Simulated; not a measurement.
The titanium ion Ti2+, 20 electrons, occupied as [Ar] 3d2 (the NIST ground configuration).

All-electron calculation, non-relativistic Kohn-Sham, r2SCAN, spin-polarised, spherical densities, point nucleus; open shells are filled with parallel spins first; meta-GGA in the generalised Kohn-Sham scheme. Program: a radial shooting solver on a logarithmic mesh with Libxc functionals.

Energy parts (hartree):
part                       energy
total                  -848.53431
kinetic                 847.80001
electron-nucleus      -1998.10367
Hartree                 343.35176
exchange-correlation    -41.58242

Orbitals (lengths in bohr, moments of r in powers of bohr; r(90%) holds 90 % of the orbital's charge):
| orbital | occ. | eigenvalue (hartree) | r(90%) | <r^2> | <1/r> | <r^4> |
|---|---|---|---|---|---|---|
| 1s down | 1 | -179.0568 | 0.125 | 0.006612 | 21.52 | 0.0001122 |
| 1s up | 1 | -179.0558 | 0.125 | 0.006612 | 21.52 | 0.0001122 |
| 2s up | 1 | -20.36682 | 0.507 | 0.1263 | 4.508 | 0.02811 |
| 2s down | 1 | -20.33772 | 0.506 | 0.1260 | 4.514 | 0.02794 |
| 2p up | 3 | -17.06028 | 0.477 | 0.1042 | 4.430 | 0.02239 |
| 2p down | 3 | -17.03817 | 0.476 | 0.1039 | 4.435 | 0.02222 |
| 3s up | 1 | -2.96901 | 1.52 | 1.185 | 1.378 | 2.260 |
| 3s down | 1 | -2.87886 | 1.52 | 1.189 | 1.375 | 2.281 |
| 3p up | 3 | -2.08428 | 1.67 | 1.384 | 1.256 | 3.304 |
| 3p down | 3 | -1.99316 | 1.67 | 1.386 | 1.255 | 3.319 |
| 3d up | 2 | -0.74741 | 2.38 | 2.499 | 0.9349 | 14.24 |
| 3d down | 0 | -0.64826 | 2.39 | 2.521 | 0.9385 | 15.18 |

The highest occupied level is 3d up at -20.338 eV. The spin density at the nucleus is -0.4094 e/bohr^3 (1s 0.0164, 2s -0.6321, 3s 0.2062), a Fermi contact field of -21.5 T. For comparison, the ionisation energy in NIST's Atomic Spectra Database is 27.492 eV (measured). In exact Kohn-Sham theory the highest level is minus the ionisation energy, but local and semilocal functionals leave it too shallow, through self-interaction and a potential that decays too fast; potentials with the right tail come closer. Summed over all electrons, <r^2> = 16.57 bohr^2, which gives a Langevin (diamagnetic) susceptibility term of -13.1 x 10^-6 cm^3/mol. Spin moment in Bohr magnetons: 2. Virial ratio -V/T = 2.00087.

The run behind this needed 0.08 s of wall time on one thread (processor not recorded).
